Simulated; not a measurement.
Reactions of B2ClF2HOSi (`FB(Cl)B1O[SiH]1F`).

Calculated with an electronic-structure code (gas phase, PBE0-D4/def2-TZVP geometries, no zero-point term in ΔE). CBS: MP2 limit from def2 TZ/QZ plus the TZ coupled-cluster correction, frozen cores. This one scheme is used for every species, atoms too. For atomizations the MP2-based limit and the directly extrapolated one differ by several kJ/mol either way, and by 10 to 25 for some Ge, Se and Sn compounds, so smaller differences from it don't rank the levels. Functionals use def2-TZVPP. No spin–orbit coupling; open shells (•) take unrestricted orbitals. Spin–orbit coupling would lower the free atoms: a little for B, Cl, F, O, Si. Bonds to Br are less sure, by a few kJ/mol each and by 10 to 20 or more in all where they break to atoms, as the def2 sets lack core-valence functions. Scalar relativity is left out up to krypton. Each species was taken in one conformer, which may not be the lowest.

```tsv
reaction	PBE0-D4 (kcal/mol)	LDA (SPW92) (kcal/mol)	B97M-V (kcal/mol)
`FB(Cl)B1O[SiH]1F` → 2 B• + Cl• + 2 F• + H• + O• + Si•	809.8	946.6	817.6
`FB(Cl)B1O[SiH]1F` + HBr → `FB(Cl)Br` + `F[SiH]1BO1`	-17.3	-16.7	-17.1
`FB(Cl)B1O[SiH]1F` + `CC` → `CCB(F)Cl` + `F[SiH]1BO1`	-3.5	-3.9	-3.1
`FB(Cl)B1O[SiH]1F` + `[OH][AlH][OH]` → `[OH][AlH][O]B(F)Cl` + `F[SiH]1BO1`	-36.0	-35.0	-37.3
`FB(Cl)B1O[SiH]1F` + `OC(F)(F)F` → `FB(Cl)OC(F)(F)F` + `F[SiH]1BO1`	-24.8	-25.2	-26.8
`FB(Cl)B1O[SiH]1F` + `CCO` → `CCOB(F)Cl` + `F[SiH]1BO1`	-34.5	-35.6	-35.8
`FB(Cl)B1O[SiH]1F` + CH₃SH → `CSB(F)Cl` + `F[SiH]1BO1`	-19.6	-20.1	-19.7
```

(1) Give the CCSD(T)/CBS values in the same order. (Best estimate.)

Largest T1 diagnostic: 0.015, for `F[SiH]1BO1`.

Answers

(1) The program gave: 804.3, -18.5, -4.9, -37.4, -26.9, -36.4, -20.1 kcal/mol.

Wall times of runs on species here (2 to 11 atoms): PBE0-D4/def2-TZVPP single point (14 runs), 0.35 to 5.5 s each on 2 to 4 threads; PBE0-D4/def2-TZVP vibrational analysis (14 runs), 3.5 s to 3.5 min each on 2 to 4 threads, plus one NVIDIA H100 GPU for one of the runs. They ran on various AMD EPYC, Arm Neoverse and Intel Xeon processors (where recorded). Some hosts and some GPUs were shared, and the program was a development build.
